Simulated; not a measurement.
Input:

```yaml
crystal:
  periodic: [false, false, false]
  atoms:
    - { symbol: Si, position_ang: [-1.353061, -0.550899, 0.250499] }
    - { symbol: "N", position_ang: [0.186453, -0.586798, 1.149773] }
    - { symbol: H, position_ang: [-1.458616, -1.560481, -0.827561] }
    - { symbol: H, position_ang: [-2.42784, -0.719572, 1.263057] }
    - { symbol: Cl, position_ang: [-1.656495, 1.321086, -0.634593] }
    - { symbol: H, position_ang: [1.37369, 0.611045, -1.242134] }
    - { symbol: O, position_ang: [1.067251, -0.234238, -1.610052] }
    - { symbol: H, position_ang: [1.058556, 1.526646, 0.840243] }
    - { symbol: F, position_ang: [1.646886, 2.04709, 0.368062] }
    - { symbol: H, position_ang: [0.157729, -0.939737, 2.103077] }
    - { symbol: H, position_ang: [0.976395, -0.956846, 0.624335] }
    - { symbol: H, position_ang: [0.429051, 0.042604, -2.284706] }
basis:
  gaussian: { orbitals: def2-SVP }
hamiltonian:
  xc: b3lyp
  dispersion: d4
relax:
  f_tol: 0.03
  max_steps: 50
```

Command:

```bash
$ dft run input.yaml --threads 2 --pin off --max-ram 3072MiB --backend cpu --events-out ev --progress --plain --runs-dir out
```

Hardware: 2 threads of Intel(R) Xeon(R) 6975P-C (Granite Rapids), with other jobs on the host.

Task: Roughly how long does this run take, and how much memory?

Result: 22 s, with a peak of 0.27 GiB, for 10 ionic steps.
